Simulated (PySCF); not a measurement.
trans-dichloroethylene (C₂H₂Cl₂), SMILES Cl/C=C/Cl.

Geometry optimised at TPSSh-D3(BJ)/def2-SVP.

Two levels are set side by side: PBE/def2-TZVPD (PySCF) and r2SCAN/def2-TZVPD (PySCF). Same geometry, gas phase. Differences are taken from unrounded values.

```tsv
quantity	PBE
orbital gap (eV)	4.48
highest occupied level (eV)	-6.26
lowest empty level (eV)	-1.78
mean polarisability (bohr³)	58.8
```

**Question.** These are the PBE values. What does r2SCAN give? (The exact figures need the calculation; the answer reports its results.)

**Answer.** 
```json
[
 {"quantity": "orbital gap (eV)", "r2SCAN": "4.88", "PBE minus r2SCAN": "-0.40"},
 {"quantity": "highest occupied level (eV)", "r2SCAN": "-6.47", "PBE minus r2SCAN": "0.21"},
 {"quantity": "lowest empty level (eV)", "r2SCAN": "-1.59", "PBE minus r2SCAN": "-0.19"},
 {"quantity": "mean polarisability (bohr³)", "r2SCAN": "57.3", "PBE minus r2SCAN": "1.5"}
]
```

Rough cost on one machine, each run with all the roots and properties that it gave: r2SCAN against PBE about 4 times.
